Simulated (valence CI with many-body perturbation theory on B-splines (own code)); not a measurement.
The numbers below are computed, except where a source is named.
## Level structure of Og¹³⁺

Method: relativistic CI+MBPT: five valence electrons over a frozen Dirac-Fock core [Rn] 5f14, a basis of 7 s, 7 p, 8 d, 6 f, 4 g, 1 h functions for each j, with the one-electron correlation potential Σ1 (screened to all orders), the two-electron term Σ2, the three-electron term Σ3, Breit, model QED; selected single and double excitations, second order for the rest (own B-spline code, finite nucleus).

No measured levels were compared; by estimate terms of the open shell hold to 2 to 4 % of their energy, and close levels can change places. Core correlation moves these levels by up to 19000 cm⁻¹, and in measured spectra 5 to 20 % of such shifts remained as error; rates that hang on mixing are uncertain with them. Among the levels kept, up to 490 cm⁻¹ of a level comes from second order outside the variational space, and about a tenth of that is noise between levels of different J, which matters for small intervals. Only levels of the ground parity were solved; by the run's estimate the other parity begins above the list, which can be wrong where configurations are misplaced. The start configuration was taken from a lighter ion of the sequence.

Levels 1 to 45 of 46, with energies above the lowest level, (6d3/2^4 6d5/2) J=5/2. "Leading %" is the weight of the configuration and term that name the level; weights of strongly mixed levels are sums over their largest components and can fall short. In the jj column 3d3/2^4 stands for four electrons in 3d with j = 3/2.

```
No.  Configuration  Term     J  E (cm⁻¹)  Leading %               Leading jj      g  Second component
  1            6d5    4P   5/2       0.0         26     6d3/2^4 6d5/2 (95 %)  1.313       23 % 6d5 2D
  2            6d5    6S   5/2     54313         36   6d3/2^3 6d5/2^2 (92 %)  1.346       22 % 6d5 2F
  3            6d5    4G   7/2     68627         32   6d3/2^3 6d5/2^2 (98 %)  1.175       23 % 6d5 4D
  4            6d5    4D   3/2     70122         41   6d3/2^3 6d5/2^2 (97 %)  1.175       28 % 6d5 4P
  5            6d5    2H  11/2     72763         42   6d3/2^3 6d5/2^2 (98 %)  1.113       34 % 6d5 4G
  6            6d5    2G   9/2     76950         31   6d3/2^3 6d5/2^2 (96 %)  1.144       29 % 6d5 4G
  7            6d5    2D   5/2     79460         32   6d3/2^3 6d5/2^2 (93 %)  1.138       28 % 6d5 4D
  8            6d5    4P   1/2     82222         40   6d3/2^3 6d5/2^2 (90 %)  1.776       30 % 6d5 2S
  9            6d5    2F   7/2     85831         39   6d3/2^3 6d5/2^2 (97 %)  1.072       34 % 6d5 2G
 10            6d5    2D   3/2    103190         59   6d3/2^3 6d5/2^2 (88 %)  0.795       21 % 6d5 4F
 11            6d5    6S   5/2    122590         33   6d3/2^2 6d5/2^3 (90 %)  1.313       27 % 6d5 2D
 12            6d5    4D   7/2    132320         52   6d3/2^2 6d5/2^3 (98 %)  1.220       40 % 6d5 4G
 13            6d5    2I  11/2    135480         50   6d3/2^2 6d5/2^3 (98 %)  1.095       48 % 6d5 4G
 14            6d5    4G   9/2    136440         60   6d3/2^2 6d5/2^3 (96 %)  1.150       35 % 6d5 2G
 15            6d5    4D   1/2    138460         76   6d3/2^2 6d5/2^3 (96 %)  0.494       16 % 6d5 2S
 16            6d5    4P   3/2    142320         52   6d3/2^2 6d5/2^3 (96 %)  1.169       34 % 6d5 4F
 17            6d5    2F   5/2    142940         42   6d3/2^2 6d5/2^3 (96 %)  1.011       30 % 6d5 4D
 18            6d5    2I  13/2    143220         99   6d3/2^2 6d5/2^3 (99 %)  1.076                  
 19            6d5    2H   9/2    151910         51   6d3/2^2 6d5/2^3 (99 %)  1.113       48 % 6d5 4F
 20            6d5    2G   7/2    152380         58   6d3/2^2 6d5/2^3 (97 %)  0.996       36 % 6d5 2F
 21            6d5    4F   5/2    154100         64   6d3/2^2 6d5/2^3 (97 %)  1.054       24 % 6d5 2D
 22            6d5    2D   3/2    155450         85   6d3/2^2 6d5/2^3 (88 %)  0.866       10 % 6d5 4D
 23            6d5    4P   1/2    160990         44   6d3/2^2 6d5/2^3 (85 %)  1.779       37 % 6d5 2P
 24            6d5    2G   7/2    162680         46   6d3/2^2 6d5/2^3 (95 %)  1.042       32 % 6d5 2F
 25            6d5    2G   9/2    172500         77   6d3/2^2 6d5/2^3 (96 %)  1.107       12 % 6d5 2H
 26         6d4 7s    4P   1/2    184680         46        6d3/2^4 7s (92 %)  2.390    25 % 6d4 7s 6D
 27            6d5    2P   3/2    186410         72   6d3/2^2 6d5/2^3 (95 %)  1.189       24 % 6d5 2D
 28            6d5    2D   5/2    190980         72   6d3/2^2 6d5/2^3 (86 %)  1.213       12 % 6d5 4D
 29            6d5    4P   5/2    203480         32     6d3/2 6d5/2^4 (91 %)  1.217       30 % 6d5 2F
 30            6d5    2F   7/2    213190         30     6d3/2 6d5/2^4 (98 %)  1.189       27 % 6d5 4F
 31            6d5    4D   3/2    215080         30     6d3/2 6d5/2^4 (96 %)  1.002       29 % 6d5 2D
 32            6d5    2H  11/2    217690         55     6d3/2 6d5/2^4 (98 %)  1.077       26 % 6d5 2I
 33            6d5    2G   9/2    223370         53     6d3/2 6d5/2^4 (95 %)  1.119       18 % 6d5 2H
 34            6d5    2D   5/2    228080         61     6d3/2 6d5/2^4 (91 %)  1.119       21 % 6d5 2F
 35            6d5    2G   7/2    230580         52     6d3/2 6d5/2^4 (95 %)  1.015       33 % 6d5 2F
 36            6d5    2P   1/2    237850         49     6d3/2 6d5/2^4 (89 %)  1.285       34 % 6d5 2S
 37         6d4 7s    6D   3/2    238420         58  6d3/2^3 6d5/2 7s (94 %)  1.757    32 % 6d4 7s 4P
 38         6d4 7s    2P   1/2    255430         36  6d3/2^3 6d5/2 7s (90 %)  1.214    32 % 6d4 7s 4D
 39         6d4 7s    6D   5/2    255450         42  6d3/2^3 6d5/2 7s (86 %)  1.414    16 % 6d4 7s 4D
 40            6d5    2D   3/2    257230         73     6d3/2 6d5/2^4 (93 %)  0.865       16 % 6d5 2P
 41         6d4 7s    4F   9/2    258600         32  6d3/2^3 6d5/2 7s (94 %)  1.215    20 % 6d4 7s 2G
 42         6d4 7s    4F   7/2    258960         25  6d3/2^3 6d5/2 7s (92 %)  1.171    18 % 6d4 7s 6D
 43         6d4 7s    2G   7/2    268940         27  6d3/2^3 6d5/2 7s (92 %)  1.052    22 % 6d4 7s 4H
 44         6d4 7s    4D   3/2    270460         34  6d3/2^3 6d5/2 7s (93 %)  0.961    23 % 6d4 7s 4F
 45         6d4 7s    2F   5/2    274550         28  6d3/2^3 6d5/2 7s (93 %)  0.950    27 % 6d4 7s 4G
```

The ionisation energy to 6d4 3P_0 of the next ion comes out as 224.79 eV. All 46 levels together are meant to be complete up to 304430 cm⁻¹.

Cost: the calculation behind this took 7.7 min (wall time) on one thread of Intel Xeon 6975P-C (Granite Rapids). The host was shared with other jobs.
